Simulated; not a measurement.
Reactions of BBrClH3Si, SMILES `B[SiH](Cl)Br`.

Computed with an electronic-structure code on PBE0-D4/def2-TZVP structures; ΔE is electronic, products minus reactants. CBS: MP2 limit from def2 TZ/QZ plus the TZ coupled-cluster correction, frozen cores. This one scheme is used for every species. Double bonds are as drawn, so ΔE can hold a change between cis and trans. DFT in def2-TZVPP. B3LYP here is the variant with VWN-RPA as its local correlation; programs differ in this. For Br outer-core shells are correlated without core-valence functions, which leaves a few kJ/mol of doubt a bond. Scalar relativity is left out up to krypton. Each species was taken in one conformer, which may not be the lowest. Close contacts that the SMILES don't draw, and that count in the energies: Br···B 2.50 Å in `B[SiH](Cl)Br`; Br···B 2.66 Å in `B[SiH](F)Br`; O···B 1.75 Å in `BC(C)=O`.

```tsv
reaction	r2SCAN-D4 (kcal/mol)	ωB97X-V (kcal/mol)	HF/CBS(def2) (kcal/mol)	B3LYP-D4 (kcal/mol)
`B[SiH](Cl)Br` + `CBCl` → `Cl[SiH2]Br` + `BCBCl`	-6.2	-8.9	-16.0	-7.6
`B[SiH](Cl)Br` + CH₄ → `B[SiH2]Cl` + `CBr`	41.4	36.4	28.7	38.0
`B[SiH](Cl)Br` + `CO/C=C/F` → `B[SiH](F)Br` + `CO/C=C/Cl`	-12.9	-13.4	-17.5	-13.8
`B[SiH](Cl)Br` + `CN[SiH3]` → `BN(C)[SiH3]` + `Cl[SiH2]Br`	-37.8	-40.1	-46.2	-40.0
`B[SiH](Cl)Br` + `OBC[SiH3]` → `B[SiH]([SiH3])Cl` + `OBCBr`	37.9	35.1	31.0	34.8
`B[SiH](Cl)Br` + `C=CC(C)=O` → `BC(C)=O` + `C=C[SiH](Cl)Br`	-7.2	-8.7	-8.5	-7.3
`B[SiH](Cl)Br` + `C=CN(C)C` → `C[SiH](Cl)Br` + `BN(C)C=C`	-57.9	-59.2	-65.6	-59.2
`B[SiH](Cl)Br` + `NCBCl` → `N[SiH](Cl)Br` + `BCBCl`	-44.0	-45.1	-53.3	-44.6
`B[SiH](Cl)Br` + NH₃ → `BN` + `Cl[SiH2]Br`	-37.8	-40.3	-48.3	-40.2
`B[SiH](Cl)Br` + SiH₄ → `B[SiH]([SiH3])Cl` + HBr	22.4	20.3	17.8	20.9
```

Task: Give the CCSD(T)/CBS values in the same order. (An estimate is asked.)

Result: The calculation gave: -8.6, 38.4, -14.9, -40.6, 36.5, -8.1, -60.9, -45.9, -39.2, 21.6 kcal/mol.

Largest T1 diagnostic: 0.017, for `BC(C)=O`.

Wall times of runs on species here (2 to 14 atoms): PBE0-D4/def2-TZVPP single point (27 runs), 0.25 to 5.5 s each; B3LYP-D4/def2-TZVPP single point (27 runs), 0.4 to 8 s each; r2SCAN-D4/def2-TZVPP single point (27 runs), 0.6 to 9 s each; PBE0-D4/def2-TZVP relaxation (27 runs), 0.85 s to 2.3 min each; CCSD(T)/def2-TZVPP single point (27 runs), 0.55 s to 11 min each; PBE0-D4/def2-TZVP vibrational analysis (25 runs), 1.7 s to 3.8 min each. They ran on 2 to 4 threads of various AMD EPYC, Arm Neoverse and Intel Xeon processors (where recorded). Some hosts were shared with other jobs. The program was a development build.
